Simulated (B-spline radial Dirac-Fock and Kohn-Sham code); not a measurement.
## Core-level shifts of berkelium with charge state

The computed values come from an atomic code on a B-spline grid: Dirac-Fock energy differences between relaxed states, corrected for Breit and QED terms. Each ion is free and in its tabulated ground configuration. No correlation.

Reference: Bk, [Rn] 5f9 7s2, with N3 1258.4 eV, N4 963.4 eV, O4 139.2 eV, O5 127.5 eV, P2 37.45 eV, Kα1 (K-L3) 112115.0 eV, Kβ1 (K-M3) 126564.5 eV, Lα1 (L3-M5) 15305.0 eV. Shifts from it, in eV (a dash: the subshell is empty, belongs to an open shell averaged over j, or its hole state is left out as unreliable):

| ion | configuration | N3 | N4 | O4 | O5 | P2 | Kα1 | Kβ1 | Lα1 |
| --- | --- | --- | --- | --- | --- | --- | --- | --- | --- |
| Bk⁺ | [Rn] 5f9 7s1 | +7.0 | +7.0 | +7.0 | +7.0 | +6.9 | +0.02 | +0.03 | +0.02 |
| Bk²⁺ | [Rn] 5f9 | +15.0 | +15.0 | +14.9 | +14.9 | +14.7 | +0.08 | +0.12 | +0.04 |
| Bk³⁺ | [Rn] 5f8 | ? | ? | ? | ? | ? | ? | ? | ? |
| Bk⁴⁺ | [Rn] 5f7 | +51.1 | +51.1 | +48.8 | +48.7 | +43.5 | -0.76 | -1.42 | -0.59 |
| Bk⁵⁺ | [Rn] 5f6 | +71.5 | +71.4 | +67.6 | +67.4 | +59.2 | -1.25 | -2.32 | -0.96 |

Task: Give the missing shifts for Bk³⁺.

Result: N3 +32.2, N4 +32.2, O4 +31.2, O5 +31.1, P2 +28.6, Kα1 -0.31, Kβ1 -0.61, Lα1 -0.26 (eV).

Over this range N3 (4p3/2) moves by +71.5 eV and Kα1 by -1.3 eV: a line is a difference of two levels that shift in the same direction.
